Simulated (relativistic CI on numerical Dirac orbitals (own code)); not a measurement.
## Electric-dipole transitions in Es²⁶⁺

Calculated at this level of theory: Dirac-Coulomb-Breit CI, orbitals from a KLI potential per configuration, model QED, unscaled Slater integrals (own radial code, finite nucleus).

Configurations in the expansion (outside the closed core [Kr] 4d10 4f14): 5s2 5p6 5d5, 5s2 5p6 5d4 5f, 5s2 5p5 5d6, 5s2 5p6 5d4 6s, 5s2 5p6 5d4 5g, 5s 5p6 5d6, 5s2 5p5 5d5 5f, 5s2 5p6 5d4 6p, 5s2 5p6 5d3 5f 6s, 5s2 5p5 5d5 5g, 5s 5p6 5d5 5f, 5s2 5p6 5d3 6s 6p, 5s2 5p6 5d4 6d, 5s2 5p6 5d4 7s, 5s2 5p6 5d3 6s2, 5s2 5p6 5d2 5f 6s2, 5s2 5p6 5d2 5g 6s2, 5s2 5p5 5d3 5f 6s2, 5p6 5d7, 5p5 5d8, 5p5 5d7 5f. Double excitations out of closed p, d and f shells are left out; levels of such configurations are missing from the list, as are those of other unlisted configurations, and high levels can miss mixing partners. These lack a partner that the ground configuration has and come out too high: 5s2 5p5 5d5 5g.

```csv
λ vac (nm),Lower,Upper,A (s⁻¹),log gf,S velocity/length
6.3891,5s2 5p6 5d5 6S_5/2 [2],5s2 5p6 5d4 5f 2D°_5/2 [396],1.81e+11,-0.18,0.77
6.3974,5s2 5p6 5d5 6S_5/2 [2],5s2 5p6 5d4 5f 2G°_7/2 [394],2.12e+11,0.02,0.79
6.4185,5s2 5p6 5d5 4P_5/2 [1],5s2 5p6 5d4 5f 4G°_5/2 [265],6.67e+11,0.39,0.76
6.4262,5s2 5p6 5d5 6S_5/2 [2],5s2 5p6 5d4 5f 4D°_7/2 [386],1.05e+12,0.71,0.80
6.4334,5s2 5p6 5d5 6S_5/2 [2],5s2 5p6 5d4 5f 2D°_3/2 [383],8.85e+11,0.34,0.76
6.4345,5s2 5p6 5d5 4P_5/2 [1],5s2 5p6 5d4 5f 2F°_7/2 [259],3.01e+12,1.17,0.79
6.4387,5s2 5p6 5d5 6S_5/2 [2],5s2 5p6 5d4 5f 4D°_7/2 [382],8.44e+11,0.62,0.80
6.4422,5s2 5p6 5d5 6S_5/2 [2],5s2 5p6 5d4 5f 2F°_5/2 [379],2.90e+11,0.03,0.79
6.4443,5s2 5p6 5d5 4P_5/2 [1],5s2 5p6 5d4 5f 2D°_5/2 [258],1.88e+12,0.85,0.77
6.4480,5s2 5p6 5d5 4P_5/2 [1],5s2 5p6 5d4 5f 2G°_7/2 [256],4.39e+11,0.34,0.78
6.4485,5s2 5p6 5d5 4P_5/2 [1],5s2 5p6 5d4 5f 4D°_5/2 [255],1.67e+12,0.80,0.77
6.4523,5s2 5p6 5d5 6S_5/2 [2],5s2 5p6 5d4 5f 4D°_3/2 [377],2.41e+12,0.78,0.79
6.4821,5s2 5p6 5d5 4P_5/2 [1],5s2 5p6 5d4 5f 4P°_3/2 [251],3.48e+12,0.94,0.77
6.4846,5s2 5p6 5d5 4G_7/2 [3],5s2 5p6 5d4 5f 4D°_5/2 [399],3.76e+11,0.15,0.75
6.4911,5s2 5p6 5d5 6S_5/2 [2],5s2 5p6 5d4 5f 6P°_5/2 [367],3.06e+12,1.06,0.78
6.4976,5s2 5p6 5d5 4G_7/2 [3],5s2 5p6 5d4 5f 2D°_5/2 [396],1.86e+12,0.85,0.78
6.5002,5s2 5p6 5d5 4P_5/2 [1],5s2 5p6 5d4 5f 4P°_5/2 [247],1.86e+11,-0.15,0.79
6.5039,5s2 5p6 5d5 4D_3/2 [4],5s2 5p6 5d4 5f 4P°_1/2 [398],2.05e+12,0.42,0.76
6.5079,5s2 5p6 5d5 4G_7/2 [3],5s2 5p6 5d4 5f 2F°_5/2 [393],4.97e+11,0.28,0.76
6.5112,5s2 5p6 5d5 4P_5/2 [1],5s2 5p6 5d4 5f 2D°_3/2 [244],3.91e+11,0.00,0.76
6.5159,5s2 5p6 5d5 4D_3/2 [4],5s2 5p6 5d4 5f 2D°_5/2 [396],7.29e+11,0.44,0.77
6.5289,5s2 5p6 5d5 2H_11/2 [5],5s2 5p6 5d4 5f 4G°_11/2 [391],3.02e+12,1.37,0.76
6.5299,5s2 5p6 5d5 4G_7/2 [3],5s2 5p6 5d4 5f 4F°_9/2 [387],1.85e+12,1.07,0.79
6.5486,5s2 5p6 5d5 2H_11/2 [5],5s2 5p6 5d4 5f 4F°_9/2 [387],9.23e+11,0.77,0.75
6.5523,5s2 5p6 5d5 4P_5/2 [1],5s2 5p5 5d6 2F°_7/2 [236],1.58e+11,-0.09,0.80
6.5722,5s2 5p6 5d5 2G_9/2 [6],5s2 5p6 5d4 5f 4G°_11/2 [391],5.08e+11,0.60,0.81
6.5751,5s2 5p6 5d5 4P_5/2 [1],5s2 5p6 5d4 5f 2F°_7/2 [229],3.48e+11,0.26,0.78
6.5921,5s2 5p6 5d5 2G_9/2 [6],5s2 5p6 5d4 5f 4F°_9/2 [387],5.57e+11,0.56,0.74
6.5983,5s2 5p6 5d5 2G_9/2 [6],5s2 5p6 5d4 5f 4D°_7/2 [386],4.15e+11,0.34,0.75
6.6115,5s2 5p6 5d5 2G_9/2 [6],5s2 5p6 5d4 5f 4D°_7/2 [382],3.83e+11,0.30,0.76
7.0721,5s2 5p6 5d5 6S_5/2 [2],5s2 5p6 5d4 5f 2F°_7/2 [229],2.51e+11,0.18,0.78
7.1419,5s2 5p6 5d5 2H_11/2 [5],5s2 5p6 5d4 5f 2H°_9/2 [246],1.94e+11,0.17,0.73
7.1506,5s2 5p6 5d5 4D_3/2 [4],5s2 5p6 5d4 5f 2D°_3/2 [244],2.75e+11,-0.07,0.75
7.2025,5s2 5p6 5d5 2H_11/2 [5],5s2 5p6 5d4 5f 2G°_9/2 [235],3.02e+11,0.37,0.70
7.2052,5s2 5p6 5d5 4G_7/2 [3],5s2 5p6 5d4 5f 2F°_7/2 [229],1.29e+11,-0.09,0.74
7.2553,5s2 5p6 5d5 2G_9/2 [6],5s2 5p6 5d4 5f 2G°_9/2 [235],1.38e+11,0.04,0.69
7.3221,5s2 5p6 5d5 6S_5/2 [11],5s2 5p6 5d4 5f 4F°_7/2 [325],2.12e+11,0.14,0.78
7.3946,5s2 5p6 5d5 2I_11/2 [13],5s2 5p6 5d4 5f 4F°_9/2 [331],2.55e+11,0.32,0.74
7.4053,5s2 5p6 5d5 2I_11/2 [13],5s2 5p6 5d4 5f 4F°_9/2 [328],1.75e+11,0.16,0.76
7.4290,5s2 5p6 5d5 4G_9/2 [14],5s2 5p6 5d4 5f 4F°_9/2 [328],1.90e+11,0.20,0.73
7.4351,5s2 5p6 5d5 2I_11/2 [13],5s2 5p6 5d4 5f 2H°_11/2 [324],3.08e+11,0.49,0.75
7.5056,5s2 5p6 5d5 2I_13/2 [15],5s2 5p6 5d4 5f 2H°_11/2 [324],5.13e+11,0.72,0.76
7.5135,5s2 5p6 5d5 2G_7/2 [20],5s2 5p6 5d4 5f 2F°_5/2 [346],3.81e+11,0.29,0.71
7.7720,5s2 5p6 5d5 2I_13/2 [15],5s2 5p6 5d4 5f 2L°_15/2 [266],1.29e+11,0.27,0.82
7.8577,5s2 5p6 5d5 2H_11/2 [5],5s2 5p6 5d4 5f 2K°_13/2 [128],1.08e+11,0.15,0.79
```

Terms are leading LS components. Brackets give the number of a level in order of energy, since labels repeat. The list gives strong lines, with weight on those to low levels, among the lowest 400 of 10734 levels, so that lines to higher ones, which can be the strongest, are missing. Levels whose partners in the same complex of configurations lie outside the list can be far off, and so can their lines. Rates are taken at the computed energies, electric ones in the length gauge. A velocity-to-length ratio far from 1 marks an uncertain rate.

At this charge energies of transitions that change n are usually good to better than 1 %, and those within a shell (Δn = 0) to a few per cent. Terms inside the open d or f shell come out 10 to 20 % too wide with unscaled integrals.

LS names give the leading component of a level, which can be under half, so a name can repeat, a term be missing and a line seem to break the LS rules.

Cost: the run behind this took 27 s of wall time on one thread of Arm Neoverse N1. The host was shared with other jobs, which can slow a run.
